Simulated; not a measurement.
Correlation energies of C₂H₇BOSe by basis set

```json
{"atom": "B1", "x (Å)": "-1.624", "y (Å)": "0.673", "z (Å)": "-0.673"}
{"atom": "C2", "x (Å)": "-0.437", "y (Å)": "-0.198", "z (Å)": "-0.210"}
{"atom": "Se3", "x (Å)": "-0.662", "y (Å)": "1.558", "z (Å)": "1.067"}
{"atom": "O4", "x (Å)": "0.734", "y (Å)": "-0.208", "z (Å)": "-0.849"}
{"atom": "C5", "x (Å)": "1.824", "y (Å)": "-0.754", "z (Å)": "-0.130"}
{"atom": "H6", "x (Å)": "-2.727", "y (Å)": "0.332", "z (Å)": "-0.365"}
{"atom": "H7", "x (Å)": "-1.433", "y (Å)": "1.425", "z (Å)": "-1.583"}
{"atom": "H8", "x (Å)": "-0.561", "y (Å)": "-1.012", "z (Å)": "0.509"}
{"atom": "H9", "x (Å)": "-1.438", "y (Å)": "0.858", "z (Å)": "2.099"}
{"atom": "H10", "x (Å)": "2.660", "y (Å)": "-0.827", "z (Å)": "-0.823"}
{"atom": "H11", "x (Å)": "2.087", "y (Å)": "-0.097", "z (Å)": "0.705"}
{"atom": "H12", "x (Å)": "1.576", "y (Å)": "-1.749", "z (Å)": "0.254"}
```

The species carries charge 0 and has multiplicity 1. Correlated methods include outer-core shells of Se, which these sets cover unevenly. Scalar relativity is left out up to krypton. The bonds changed during the relaxation, so this is another structure than the one it started from. The structure was optimised at the PBE0-D4/def2-TZVP level. It is one conformer, not always the lowest. Frozen core, restricted reference.

```
     basis      HF (Eh)  MP2 corr.
  def2-SVP  -2578.72588   -0.79982
def2-TZVPP  -2579.23080   -0.97384
def2-QZVPP  -2579.28652   -1.32415
```

Q: Estimate the CCSD correlation energy and the (T) correction in each basis where they were run (hartree).

A: 
| basis | CCSD corr. | (T) |
| --- | --- | --- |
| def2-SVP | -0.84657 | -0.02625 |
| def2-TZVPP | -1.01133 | -0.04203 |

Wall times of runs on this molecule (12 atoms): PBE0-D4/def2-SVP single point, 0.7 s; PBE0-D4/def2-TZVPP single point, 1.5 s; PBE0-D4/def2-QZVPP single point, 4.5 s; MP2/def2-QZVPP single point, 14 s; PBE0-D4/def2-TZVP relaxation, 16 s; PBE0-D4/def2-TZVP vibrational analysis, 90 s. They ran on 4 threads of AMD EPYC 9R45. The hosts were shared, and the program was a development build.
